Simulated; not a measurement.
Results of a calculation; reference values are marked as such.
Correlation energies from several functionals, in hartree. Species: Rg [Rn] 5f14 6d10 7s1; Kr34+ [He]; Eu2+ [Xe] 4f7; Cd15+ [Ar] 3d10 4s2 4p3. Code: a radial shooting solver on a logarithmic mesh with Libxc functionals. Model: non-relativistic Kohn-Sham, exchange-only LDA, spin-polarised, spherical densities, point nucleus. Every spin shell is full or empty, so the densities are truly spherical. Functionals are evaluated on that one density, not self-consistently.

functional       Rg      Kr34+     Eu2+    Cd15+
PW92        -12.082   -0.27723  -6.1100  -3.5060
VWN5        -12.129   -0.27797  -6.1363  -3.5213
Wigner      -6.0189   -0.11185  -3.2194  -1.7373
Chachiyo    -11.963   -0.27607  -6.0280  -3.4638
PBE         -7.3444  -0.048224  -3.4872  -1.7640
PBEsol      -8.1585  -0.063050  -3.9269  -2.0273
P86         -8.2068   -0.20952  -3.9356  -2.0605
PW91        -7.8438  -0.072925  -3.7589  -1.9521
AM05        -11.465   -0.24152  -5.7245  -3.2541
TPSS        -7.3376  -0.049239  -3.4882  -1.7674
revTPSS     -7.3881  -0.051026  -3.5228  -1.7854
SCAN        -7.4009  -0.045548  -3.5190  -1.7759
r2SCAN      -7.3993  -0.045548  -3.5353  -1.7911
B95         -9.1853   -0.10078  -4.3093  -2.2928
Tao-Mo      -7.2164  -0.033586  -3.3924  -1.6968

Timing: 4 timed runs behind this took 0.08 to 0.41 s of wall time each, on one thread (processor not recorded).
